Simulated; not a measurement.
Reactions of C₂H₆Se₂, SMILES `C[Se][Se]C`.

Calculated with an electronic-structure code (gas phase, PBE0-D4/def2-TZVP geometries, no zero-point term in ΔE). CCSD(T)/CBS is the MP2 limit (def2-TZVPP, def2-QZVPP) plus CCSD(T) − MP2 in def2-TZVPP, frozen cores. This one scheme is used for every species. Elements past krypton have def2 core potentials. For As, Ga, Ge, Hf, In, Se, Sn, Ti outer-core shells are correlated without core-valence functions, which leaves a few kJ/mol of doubt a bond. Scalar relativity is left out up to krypton. One conformer a species, not always the lowest.

```json
{"reaction": "`C[Se][Se]C` + `[AlH2][BH][GeH3]` → `C[Se][AlH2]` + `C[Se][BH][GeH3]`", "MP2/CBS(def2) (kJ/mol)": "-244"}
{"reaction": "`C[Se][Se]C` + `C#[C][Hf]([Cl])([Cl])[Cl]` → `C[Se][Hf]([Cl])([Cl])[Cl]` + `C#C[Se]C`", "MP2/CBS(def2) (kJ/mol)": "-26"}
{"reaction": "`C[Se][Se]C` + `N#[C][In]([F])[F]` → `C[Se][In]([F])[F]` + `C[Se]C#N`", "MP2/CBS(def2) (kJ/mol)": "-49"}
{"reaction": "`C[Se][Se]C` + `C[CH2][Ga]([F])[F]` → `C[Se][Ga]([F])[F]` + `CC[Se]C`", "MP2/CBS(def2) (kJ/mol)": "-38"}
{"reaction": "`C[Se][Se]C` + `C#N` → `C[Se]C#N` + `C[SeH]`", "MP2/CBS(def2) (kJ/mol)": "52"}
{"reaction": "`C[Se][Se]C` + arsine → `C[Se][AsH2]` + `C[SeH]`", "MP2/CBS(def2) (kJ/mol)": "-9"}
{"reaction": "`C[Se][Se]C` + `C#[C][Ti]([OH])([F])[F]` → `C[Se][Ti]([OH])([F])[F]` + `C#C[Se]C`", "MP2/CBS(def2) (kJ/mol)": "-32"}
{"reaction": "`C[Se][Se]C` + `C[CH2][Al]([F])[F]` → `C[Se][Al]([F])[F]` + `CC[Se]C`", "MP2/CBS(def2) (kJ/mol)": "-59"}
{"reaction": "`C[Se][Se]C` + `C[Se][SnH]([Cl])[Cl]` → `C[Se][Sn]([Cl])([Cl])[Se]C` + `C[SeH]`", "MP2/CBS(def2) (kJ/mol)": "-74"}
{"reaction": "`C[Se][Se]C` + `BCl` → `C[Se]BCl` + `C[SeH]`", "MP2/CBS(def2) (kJ/mol)": "-60"}
```

**Question.** Give the CCSD(T)/CBS values in the same order. (Best estimate.)

**Answer.** Computed: -233, -16, -45, -38, 50, -9, -22, -57, -68, -60 kJ/mol.

Largest T1 diagnostic: 0.023, for `C#[C][Ti]([OH])([F])[F]`.

Wall-clock times of runs on species here (3 to 13 atoms): PBE0-D4/def2-TZVPP single point (25 runs), 0.3 to 67 s each on 2 to 4 threads, plus one NVIDIA H100 GPU for 2 of the runs; PBE0-D4/def2-TZVP vibrational analysis (23 runs), 3.1 s to 3.7 min each on 2 to 4 threads, plus one NVIDIA H100 GPU for 2 of the runs. They ran on various AMD EPYC, Arm Neoverse and Intel Xeon processors (where recorded). Some hosts and some GPUs were shared with other jobs. The program was a development build.
